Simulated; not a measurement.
Cost and result for the atomization energy of C$_{3}$H$_{4}$IIn, SMILES `C#[C][In]([CH3])[I]` (9 atoms, 8 bonds).

```
atom   x (Å)   y (Å)   z (Å)
  C1  -1.169  -2.802   0.229
  C2  -0.829  -1.646   0.332
 In3  -0.230   0.342   0.490
  C4   1.067   1.443  -0.792
  I5  -1.257   1.596   2.610
  H6  -1.473  -3.821   0.145
  H7   0.840   2.505  -0.714
  H8   2.098   1.275  -0.477
  H9   0.952   1.107  -1.822
```

The species carries charge 0 and has multiplicity 1. Correlated methods include outer-core shells of I, In, which these sets cover unevenly. In, I takes the def2 core potential. Geometry: relaxed with PBE0-D4/def2-TZVP. Program: an electronic-structure code. All runs use 4 threads of an Arm Neoverse V2 on a shared host. Times are those of one run each, without the atoms' runs, and a repeat can differ threefold. Electronic energies, without spin–orbit coupling; frozen cores. CCSD(T)/CBS adds CCSD(T) − MP2 in def2-TZVPP to the MP2 limit, and its time is that of the two runs behind it. T1 = 0.012. With those shells the extrapolation isn't a true limit.

CCSD(T)/CBS is a level of theory with its own doubt, some kJ/mol a heavy atom from the limit and from the frozen cores, so smaller differences don't rank the functionals.

```tsv
level	functions	atomization (kcal/mol)	difference from CCSD(T)/CBS	per bond
CCSD(T)/def2-TZVPP	249	761.3	-21.2	-2.6
B2PLYP/def2-TZVPP	249	768.7	-13.8	-1.7
r2SCANh-D4/def2-TZVPP	249	774.2	-8.3	-1.0
ωB97X-V/def2-TZVPP	249	777.1	-5.4	-0.7
CCSD(T)/CBS(def2)	–	782.5	0.0	0.0
PBE0-D4/def2-TZVPP	249	781.3	-1.2	-0.2
r2SCAN-D4/def2-TZVPP (with forces)	249	779.1	-3.4	-0.4
PBE-QIDH/def2-TZVPP	249	779.2	-3.3	-0.4
CAM-B3LYP-D4/def2-TZVPP	249	774.1	-8.4	-1.0
BHLYP-D4/def2-TZVPP	249	750.9	-31.6	-4.0
ωB97M-V/def2-TZVPP (with forces)	249	777.4	-5.1	-0.6
CCSD(T)/def2-SVP	114	739.1	-43.4	-5.4
MP2/def2-QZVPP	455	792.6	10.1	1.3
```

Question: Order the runs by time, with rough figures. (Best estimate.)

Answer: The calculation gave: PBE0-D4/def2-TZVPP 3.8 s; BHLYP-D4/def2-TZVPP 4 s; CAM-B3LYP-D4/def2-TZVPP 4.3 s; r2SCAN-D4/def2-TZVPP (with forces) 6 s; r2SCANh-D4/def2-TZVPP 6 s; B2PLYP/def2-TZVPP 8 s; PBE-QIDH/def2-TZVPP 8 s; ωB97X-V/def2-TZVPP 9.5 s; ωB97M-V/def2-TZVPP (with forces) 14 s; CCSD(T)/def2-SVP 14 s; MP2/def2-QZVPP 23 s; CCSD(T)/def2-TZVPP 6.4 min; CCSD(T)/CBS(def2) 6.8 min.

The D4 term adds +7.9 kcal/mol with B3LYP and +4.2 kcal/mol with PBE0; it sums over pairs of atoms, weighted by their polarisabilities, and B3LYP, whose exchange is more repulsive, gets the larger term. From PBE to PBE0 (25 % exact exchange), in def2-TZVPP and without D4, the atomization energy moves by −12.5 kcal/mol: exact exchange takes away binding that semilocal exchange gives to molecules. At CCSD(T), def2-SVP lies −43.4 kcal/mol from the extrapolated value and def2-TZVPP −21.2 kcal/mol: correlation converges slowly with the basis, and small sets miss more of it in the bonded molecule than in its fragments.

B3LYP here is the variant with VWN-RPA as its local correlation; programs differ in this.

Spin–orbit coupling would lower the free I, In atoms strongly, and the atomization energy with them, by more than many differences here.
